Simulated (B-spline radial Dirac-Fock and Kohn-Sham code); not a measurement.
# Dipole and non-dipole photoemission parameters of Bh⁵⁺ 6p1/2

System: Bh⁵⁺, [Rn] 5f14 6d2 (predicted ground configuration); threshold 130.3 eV (orbital energy of the model). Level of theory: Dirac-Hartree-Slater photoionisation with a Latter tail; cross sections with all multipoles, angular parameters from the dipole term and its interference with E2; a radial B-spline solver.

For linearly polarised light dσ/dΩ = σ/(4π) [1 + β P₂(cos θ) + (δ + γ cos²θ) sin θ cos φ], with θ from the polarisation vector and φ the angle between the beam and the projection of the electron momentum on the plane normal to the polarisation.

```csv
hν (eV),σ (kb),β,γ,δ
182,242,1.682,0.364,-0.004
200,?,?,?,?
233,116,1.396,0.368,0.004
276,70.5,1.175,0.327,0.013
300,55.3,1.059,0.297,0.018
381,27.9,0.696,0.184,0.034
459,16.7,0.409,0.097,0.045
486,14.4,0.328,0.077,0.048
1140,2.70,0.359,0.644,0.005
1180,2.58,0.407,0.684,0.002
1253.6,2.39,0.495,0.748,-0.004
1486.9,1.96,0.744,0.891,-0.020
2000,1.41,1.120,0.962,-0.036
2030,1.38,1.136,0.960,-0.037
2330,1.19,1.272,0.917,-0.040
2984.4,0.897,1.459,0.761,-0.040
3290,0.799,1.515,0.681,-0.039
4680,0.513,1.651,0.369,-0.033
5480,0.412,1.685,0.241,-0.030
5560,0.404,1.687,0.230,-0.030
6620,0.313,1.710,0.120,-0.027
8290,0.222,1.722,0.038,-0.024
9251.7,0.186,1.723,0.027,-0.023
11600,0.128,1.713,0.071,-0.021
```

Task: Give the values at 200 eV.

Result: σ = 182 kb, β = 1.579, γ = 0.375, δ = -0.001.

Values without a named source are computed, but for edge energies of neutral atoms, which are taken from tables.
